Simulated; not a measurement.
Input (CCSD(T)/6-31G*):

Input:
```yaml
crystal:
  periodic: [false, false, false]
  atoms:
    - {symbol: F, position_ang: [-0.88124966, -1.26990316, -0.35124037]}
    - {symbol: As, position_ang: [0.00255775, -0.00276921, 0.28368688]}
    - {symbol: F, position_ang: [1.53857596, -0.12034645, -0.36183635]}
    - {symbol: F, position_ang: [-0.66670471, 1.40040338, -0.32710850]}
basis:
  gaussian:
    orbitals: 6-31G*
total_charge: 1
magnetization: {spin_polarized: true, initial_magnetization: 1}
correlation: {method: ccsd_t, electrons: outside_noble_gas}
```

Output:

```
WARN dft: RAYON_NUM_THREADS=1 ignored (pool sized by the plan → 1); use --threads N
Functional definition: HF
integrals: 0.10 GiB planned
706 factors; integrals over basis functions are off by at most 5.2e-4 eV
mean field: 0.39 GiB planned
mean field evaluation 1: about -68888.3695 eV, gradient 4.5e1 eV
mean field evaluation 2: about -68888.3933 eV, gradient 4.5e1 eV
mean field evaluation 4: about -68895.5550 eV, gradient 2.9e0 eV
mean field evaluation 8: about -68895.6568 eV, gradient 1.0e-1 eV
mean field evaluation 16: about -68895.5935 eV, gradient 1.4e0 eV
mean field evaluation 32: about -68889.8364 eV, gradient 3.7e-1 eV
mean field evaluation 64: about -68891.3758 eV, gradient 1.8e-1 eV
mean field evaluation 96: about -68888.8650 eV, gradient 9.1e-1 eV
mean field -68895.65702142 eV, -2531.8686963837 hartree, gradient 4.8e-6 eV, S^2 0.765668; 0 other end points of the search recorded, 0 dependent functions left out
17 core orbitals not correlated
reference -68895.65702142 eV, -2531.8686963837 hartree; 13, 12 occupied and 50, 51 virtual orbitals, 706 factors
second order -16.80854644 eV of doubles, -0.00000000 eV of singles
coupled cluster: 0.28 GiB planned
cycle   1  -16.22112813 eV  change    5.9e-1 eV  update   1.3e-1
cycle   2  -16.71500924 eV  change   -4.9e-1 eV  update   4.2e-2
cycle   3  -16.84907925 eV  change   -1.3e-1 eV  update   2.4e-2
cycle   4  -16.84773575 eV  change    1.3e-3 eV  update   7.0e-3
cycle   5  -16.84258503 eV  change    5.2e-3 eV  update   3.8e-3
cycle   6  -16.84403233 eV  change   -1.4e-3 eV  update   1.6e-3
cycle   7  -16.84452391 eV  change   -4.9e-4 eV  update   7.1e-4
cycle   8  -16.84452384 eV  change    6.1e-8 eV  update   2.4e-4
cycle   9  -16.84463244 eV  change   -1.1e-4 eV  update   9.9e-5
cycle  10  -16.84461596 eV  change    1.6e-5 eV  update   2.7e-5
perturbative correction -0.43269286 eV, -0.0159011692 hartree
Total energy: -68912.93433024 eV, -2532.5036257716 hartree
```
